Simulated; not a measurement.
`CO[Si](F)(Cl)Cl` + NH₃ → `N[Si](F)(Cl)Cl` + CH₃OH at 500 K and 1 bar (ligand exchange at the Si–O bond).

Gas-phase electronic energies from the program, PBE0-D4/def2-TZVP geometries. CBS: MP2 limit from def2 TZ/QZ plus the TZ coupled-cluster correction, frozen cores. This one scheme is used for every species. Each species was taken in one conformer, which may not be the lowest.

| species | CCSD(T)/CBS energy (Eh) | H − E (kJ/mol) | S (J/(mol·K)) |
| --- | --- | --- | --- |
| `CO[Si](F)(Cl)Cl` | -1423.67729 | 179.6 | 444.8 |
| NH₃ | -56.50880 | 108.2 | 211.8 |
| `N[Si](F)(Cl)Cl` | -1364.55198 | 129.3 | 406.6 |
| CH₃OH | -115.61712 | 157.0 | 265.4 |

H − E and S are ideal-gas, rigid-rotor, harmonic terms from PBE0-D4/def2-TZVP, for one conformer and one mirror image of each species. 1 Eh = 2625.50 kJ/mol, R = 8.31446 J/(mol·K).

Problem. By hand: ΔE, ΔH, ΔS and ΔG.

Solution. ΔE = (-1364.55198) + (-115.61712) − (-1423.67729) − (-56.50880) = 0.01699 Eh = 44.6 kJ/mol. Δ(H − E) = 129.3 + 157.0 − 179.6 − 108.2 = -1.5, so ΔH = 43.1 kJ/mol. ΔS = 406.6 + 265.4 − 444.8 − 211.8 = 15.4 J/(mol·K). ΔG = 43.1 − 500 × (15.4)/1000 = 35.4 kJ/mol.

Problem. By hand: the equilibrium constant, and the temperature at which ΔG would vanish if ΔH and ΔS stayed fixed.

Solution. log₁₀ K = −ΔG/(RT ln 10) = -3.7. ΔG = 0 at ΔH/ΔS = 2799 K, far beyond where these terms or the molecules hold.

ΔH outweighs TΔS. A doubt of 5 kJ/mol in ΔE shifts log₁₀ K by 0.5 here. Other conformers and mirror images would add mixing entropy, several J/(mol·K) or more a flexible species. Modes under 60 cm⁻¹, often nearly free rotors, make the harmonic entropy too high. These are equilibria of isolated gas molecules and say nothing of rates. Largest T1 diagnostic: 0.010 (customary marks: 0.02 for closed shells, 0.045 for open ones).

Wall times of runs on species here (4 to 9 atoms): PBE0-D4/def2-TZVP relaxation (4 runs), 2.4 to 43 s each; PBE0-D4/def2-TZVP vibrational analysis (4 runs), 7.5 s to 1.7 min each. They ran on 2 to 4 threads of AMD EPYC 7R13 (where recorded). Some hosts were shared, so the times are rough. The program was a development build.
